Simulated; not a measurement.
Reactions of `[CH3][GeH2][C]#CF`.

Program: an electronic-structure code. Geometries: PBE0-D4/def2-TZVP. ΔE: electronic, gas phase. CCSD(T)/CBS is the MP2 limit (def2-TZVPP, def2-QZVPP) plus CCSD(T) − MP2 in def2-TZVPP, frozen cores. This one scheme is used for every species. DFT in def2-TZVPP. B3LYP here is the variant with VWN-RPA as its local correlation; programs differ in this. def2 core potentials past Kr. For Br, Ge, Se, Te outer-core shells are correlated without core-valence functions, which leaves a few kJ/mol of doubt a bond. Scalar relativity is left out up to krypton. One conformer a species, not always the lowest.

```
                                                                           reaction  B3LYP-D4 (kcal/mol)  PBE0-D4 (kcal/mol)  B2PLYP (kcal/mol)  CCSD(T)/CBS(def2) (kcal/mol)
                          `[CH3][GeH2][C]#CF` + `BC` → `[CH3][GeH2][CH3]` + `BC#CF`                 -5.8                -5.2               -4.8                          -4.2
                                  `[CH3][GeH2][C]#CF` + H₂ → `C#CF` + `[CH3][GeH3]`                  0.9                 1.1                1.2                           2.1
                           `[CH3][GeH2][C]#CF` + H₂Te → `[CH3][GeH2][TeH]` + `C#CF`                -11.0               -11.2               -9.6                         -10.7
                            `[CH3][GeH2][C]#CF` + `BO` → `B[O][GeH2][CH3]` + `C#CF`                 -1.8                 0.3               -1.0                          -0.8
                    `[CH3][GeH2][C]#CF` + `BCCBr` → `[CH3][GeH2][CH2]Br` + `BCC#CF`                  6.4                 6.1                7.5                           7.4
`[CH3][GeH2][C]#CF` + `C[S][GeH2][SiH3]` → `C[S][GeH2][CH3]` + `FC#[C][GeH2][SiH3]`                  0.6                 0.5                0.3                           0.4
          `[CH3][GeH2][C]#CF` + `OC[BH][AlH2]` → `[CH3][GeH2][BH][AlH2]` + `OCC#CF`                 11.0                10.1               12.2                          11.4
                  `[CH3][GeH2][C]#CF` + `CC(O)(O)F` → `FC#[C][GeH3]` + `CCC(O)(O)F`                  9.6                 9.4               10.1                           9.7
                          `[CH3][GeH2][C]#CF` + `BC` → `B[CH2][GeH2][CH3]` + `C#CF`                  5.0                 4.1                5.9                           4.1
                      `[CH3][GeH2][C]#CF` + `B[SeH]` → `[CH3][GeH2][SeH]` + `BC#CF`                 -3.5                -2.4               -1.5                           0.0
```

Largest T1 diagnostic: 0.014, for `BC#CF`.

Wall times of runs on species here (2 to 13 atoms): PBE0-D4/def2-TZVPP single point (26 runs), 0.05 to 7.5 s each on 2 to 4 threads, plus one NVIDIA H100 GPU for one of the runs; CCSD(T)/def2-QZVPP single point (7 runs), 0.15 s to 3.2 min each on 2 threads, plus one NVIDIA H100 GPU for 3 of the runs; MP2/def2-QZVPP single point (19 runs), 6.5 to 37 s each on 2 to 4 threads, plus one NVIDIA H100 GPU for 2 of the runs; PBE0-D4/def2-TZVP vibrational analysis (18 runs), 0.15 s to 9.3 min each on 2 to 4 threads. They ran on various AMD EPYC, Arm Neoverse and Intel Xeon processors (where recorded). Some hosts and some GPUs were shared, and the program was a development build.
